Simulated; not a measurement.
All-electron atom: Bk II in [Rn] 5f9 7s1. All-electron calculation, scalar-relativistic Kohn-Sham, exchange-only r2SCAN, spin-polarised, spherical densities, finite nucleus; open shells are filled with parallel spins first (spin-orbit coupling, left out, can overturn this in heavy ions); meta-GGA in the generalised Kohn-Sham scheme; Fermi nuclear charge, rms radius 5.82 fm (estimated from 0.836 A^(1/3) + 0.57 fm). Program: a radial shooting solver on a logarithmic mesh with Libxc functionals.

Normalised radial functions P(r) = r R(r), r in bohr:

```
   r/bohr * 5f up, o 7s down, + 5f down (the largest magnitude, 0.965, reaches the edge; | marks zero, & curves that meet)
 0.003027                             &o
 0.004168                             &o
  0.00574                             &o
 0.007905                             &o
  0.01089                             &o
  0.01499                             &
  0.02065                            o&
  0.02866                           o &
  0.03947                           o |&
  0.05435                             o&
  0.07485                             | o&
   0.1031                             | o   &
    0.142                             |o        +*
   0.1955                          o  |             &
   0.2692                          o  |           &
   0.3737                             | &
   0.5146                &            |    o
   0.7087    *+                      o|
    0.976  *+                  o      |
    1.344        &               o    |
    1.851               &             |    o
    2.549                     +*      |             o
     3.51                         +*  |               o
    4.873                            &|           o
    6.711                             &     o
    9.242                             & o
    12.73                             &
```

5f up: eigenvalue -10.408 eV, 1 radial node at r = 0.393 bohr, <r> = 1.22 bohr, 90 % of the charge inside 1.97 bohr. 7s down (empty): eigenvalue -6.655 eV, 6 radial nodes at r = 0.0139, 0.0580, 0.149, 0.325, 0.686, 1.61 bohr, <r> = 3.89 bohr, 90 % of the charge inside 5.74 bohr. 5f down: eigenvalue -6.105 eV, 1 radial node at r = 0.392 bohr, <r> = 1.28 bohr, 90 % of the charge inside 2.12 bohr.

Cost: the calculation behind this took 0.46 s on one thread (processor not recorded).
